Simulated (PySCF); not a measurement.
Compound: 3,3,4,4,4-pentafluorobut-1-ene, C4H3F5.
Atom-mapped SMILES: `[CH2:1]=[CH:2][C:3]([F:4])([F:5])[C:6]([F:7])([F:8])[F:9]` (hydrogens: H10, H11 on C1; H12 on C2)

The same species was optimised twice, with GFN2-xTB and with PBE0-D3(BJ)/def2-SVP (PySCF), and the same property calculations (PySCF, gas phase) were run on both structures.

```csv
coordinate,GFN2-xTB,PBE0-D3(BJ)/def2-SVP,change
C3–C6 (Å),1.556,1.544,-0.012
C1=C2 (Å),1.319,1.329,+0.010
C6–F9 (Å),1.336,1.327,-0.009
C3–F5 (Å),1.354,1.347,-0.007
C3–F4 (Å),1.356,1.350,-0.006
C2–C3 (Å),1.501,1.496,-0.005
C6–F8 (Å),1.328,1.323,-0.005
C6–F7 (Å),1.335,1.331,-0.004
C2–C3–C6 (°),110.7,112.9,+2.2
C3–C6–F8 (°),112.9,110.9,-2.0
F4–C3–F5 (°),106.3,108.2,+1.9
C2–C3–F4 (°),111.6,110.2,-1.4
F7–C6–F9 (°),107.3,108.5,+1.2
C2–C3–F5 (°),112.8,111.9,-0.9
F8–C6–F9 (°),107.8,108.8,+1.0
F5–C3–C6 (°),107.6,106.7,-0.9
C1–C2–C3–F4 (°),142,132,-10
C2–C3–C6–F7 (°),-58,-53,+5
```

Rotational constants: A = 2210, B = 1484, C = 1317 MHz (GFN2-xTB) against A = 2307, B = 1442, C = 1320 MHz (PBE0-D3(BJ)/def2-SVP). Point groups within 0.08 Å: C1 and C1.

On the GFN2-xTB structure: lowest singlet, TDDFT (eV) 7.68 [wB97X-D/def2-SVPD]; lowest triplet, Tamm–Dancoff (eV) 4.56 [wB97X-D/def2-SVPD]; isotropic polarisability (au) 52.6 [wB97X-D/def2-SVPD]; HOMO (eV) -10.85 [wB97X-D/def2-SVPD]; LUMO (eV) 0.77 [wB97X-D/def2-SVPD]; dipole (D) 2.61 [wB97X-D/def2-SVPD]; HOMO (eV) -8.91 [PBE0/pcSseg-1]; LUMO (eV) -0.98 [PBE0/pcSseg-1]; dipole (D) 2.47 [PBE0/pcSseg-1]; GIAO shielding of C1 (ppm) 52.2 [PBE0/pcSseg-1]; GIAO shielding of C2 (ppm) 50.0 [PBE0/pcSseg-1]; GIAO shielding of C3 (ppm) 66.1 [PBE0/pcSseg-1]; GIAO shielding of F4/F5 (mean) (ppm) 311.4 [PBE0/pcSseg-1]; GIAO shielding of C6 (ppm) 58.0 [PBE0/pcSseg-1]; GIAO shielding of F7/F8/F9 (mean) (ppm) 269.1 [PBE0/pcSseg-1].

Q: What do these properties become on the PBE0-D3(BJ)/def2-SVP structure?

A: 
```tsv
property	level	on GFN2-xTB	on PBE0-D3(BJ)/def2-SVP	change
lowest singlet, TDDFT (eV)	wB97X-D/def2-SVPD	7.68	7.64	-0.04
lowest triplet, Tamm–Dancoff (eV)	wB97X-D/def2-SVPD	4.56	4.48	-0.08
isotropic polarisability (au)	wB97X-D/def2-SVPD	52.6	52.9	+0.3
HOMO (eV)	wB97X-D/def2-SVPD	-10.85	-10.77	+0.08
LUMO (eV)	wB97X-D/def2-SVPD	0.77	0.79	+0.02
dipole (D)	wB97X-D/def2-SVPD	2.61	2.53	-0.08
energy, GFN2-xTB geometry as zero (kcal/mol)	wB97X-D/def2-SVPD	0.0	-1.0	-1.0
HOMO (eV)	PBE0/pcSseg-1	-8.91	-8.83	+0.08
LUMO (eV)	PBE0/pcSseg-1	-0.98	-0.96	+0.02
dipole (D)	PBE0/pcSseg-1	2.47	2.38	-0.09
energy, GFN2-xTB geometry as zero (kcal/mol)	PBE0/pcSseg-1	0.0	-0.9	-0.9
GIAO shielding of C1 (ppm)	PBE0/pcSseg-1	52.2	49.6	-2.6
GIAO shielding of C2 (ppm)	PBE0/pcSseg-1	50.0	48.7	-1.3
GIAO shielding of C3 (ppm)	PBE0/pcSseg-1	66.1	68.9	+2.8
GIAO shielding of F4/F5 (mean) (ppm)	PBE0/pcSseg-1	311.4	316.8	+5.4
GIAO shielding of C6 (ppm)	PBE0/pcSseg-1	58.0	59.7	+1.7
GIAO shielding of F7/F8/F9 (mean) (ppm)	PBE0/pcSseg-1	269.1	274.9	+5.8
```

The heavy atoms differ by 0.092 Å rms after alignment. Among bonds between heavy atoms C3–C6 changes most (-0.012 Å). Changes are differences of the printed values. Neither structure is proved a minimum here.

Shape of the structure used: `[CH2:1]=[CH:2][C:3]([F:4])([F:5])[C:6]([F:7])([F:8])[F:9]`: C1–C2–C3–F4 132°, C2–C3–C6–F7 -53°.

The pairwise dispersion term of wB97X-D wasn't added to the energies; at a given geometry it leaves orbitals and properties as they are.

Wall time of the runs with 12 atoms in the input: PBE0/pcSseg-1 NMR shielding (2 runs), 16 to 17 s each; TDDFT wB97X-D/def2-SVPD (2 runs), 55 to 78 s each; PBE0-D3(BJ)/def2-SVP geometry optimisation, 74 s. They ran on one thread (processor not recorded). This isn't a like-for-like benchmark.
